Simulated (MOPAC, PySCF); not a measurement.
[Ag(CNH)(CN)], neutral singlet in the gas phase. 

Cartesian coordinates (Å):
```xyz
6

Ag    -0.0626     0.0882    -0.1852
N     -0.9907     1.3946    -2.9295
C     -0.6499     0.9148    -1.9217
H     -1.2848     1.8086    -3.7994
C      0.5263    -0.7409     1.5563
N      0.8679    -1.2218     2.5665
```
Charge 0, spin multiplicity 1.

All levels are single points at this geometry (r2SCAN-D4/def2-SVP); Pople sets use spherical d functions. Orbital energies aren't observables, and empty levels follow the basis.

B3LYP-D3(BJ)/def2-TZVP in PySCF gives dipole (D) = 11.98.

Q: Estimate the dipole (D) from each of these levels: PBE-D3(BJ)/def2-TZVP in PySCF; TPSSh-D3(BJ)/def2-TZVP in PySCF; B3LYP/6-311+G** (LANL2DZ on Ag) in PySCF; B3LYP/6-31G* (LANL2DZ on Ag) in PySCF; PBE/6-31G* (LANL2DZ on Ag) in PySCF; SVWN5/6-31G* (LANL2DZ on Ag) in PySCF; HF/6-31G* (LANL2DZ on Ag) in PySCF; PM6 in MOPAC.

A: 
```
level                                     dipole (D)
----------------------------------------  ----------
PBE-D3(BJ)/def2-TZVP in PySCF                  11.51
TPSSh-D3(BJ)/def2-TZVP in PySCF                11.82
B3LYP/6-311+G** (LANL2DZ on Ag) in PySCF       12.32
B3LYP/6-31G* (LANL2DZ on Ag) in PySCF          11.93
PBE/6-31G* (LANL2DZ on Ag) in PySCF            11.45
SVWN5/6-31G* (LANL2DZ on Ag) in PySCF          11.50
HF/6-31G* (LANL2DZ on Ag) in PySCF             13.07
PM6 in MOPAC                                   12.31
```
